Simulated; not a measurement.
Polarisabilities and homonuclear dispersion coefficients (atomic units). Calculated with a radial shooting solver on a logarithmic mesh with Libxc functionals: non-relativistic Kohn-Sham, LDA (Slater exchange, Perdew-Wang correlation), spin-unpolarised, spherical densities, point nucleus. Response by self-consistent Sternheimer equations with the Hartree and adiabatic LDA kernel. For heavy and open-shell atoms this level of theory can miss by tens of per cent. "Uncoupled" leaves out the induced potential. Quadrupole and octupole values are given only where no p, d or f shell is open. The Sternheimer factor gamma scales a distant field gradient at the nucleus by 1 - gamma.

species	configuration	alpha1 (bohr^3)	alpha1, uncoupled	alpha2 (bohr^5)	alpha3 (bohr^7)	C6	C8	Sternheimer gamma	recommended alpha1
Si	[Ne] 3s2 3p2	45.30	66.83	-	-	376.2	-	-	37.3 +/- 0.7
Cs	[Xe] 6s1	414.5	540.9	15720	583700	7121	1400000	-33.1	400.9 +/- 0.7
Es2+	[Rn] 5f11	9.008	18.89	-	-	71.06	-	-	-
Ti	[Ar] 3d2 4s2	95.68	185.2	-	-	1083	-	-	87 +/- 10
F2+	[He] 2s2 2p3	1.178	1.614	-	-	1.555	-	-	-

Recommended values: Schwerdtfeger and Nagle, table of static dipole polarisabilities (2023 update), measured or computed.

Beside tabulated values, note that relativity, absent from the non-relativistic runs, is large for the heavy elements, and spin-unpolarised runs miss the spin-polarisation part of the exchange energy of open shells.

Timing: 5 timed runs behind this needed 0.17 to 1.1 s of wall time each (median 0.42 s), on one thread (processor not recorded).
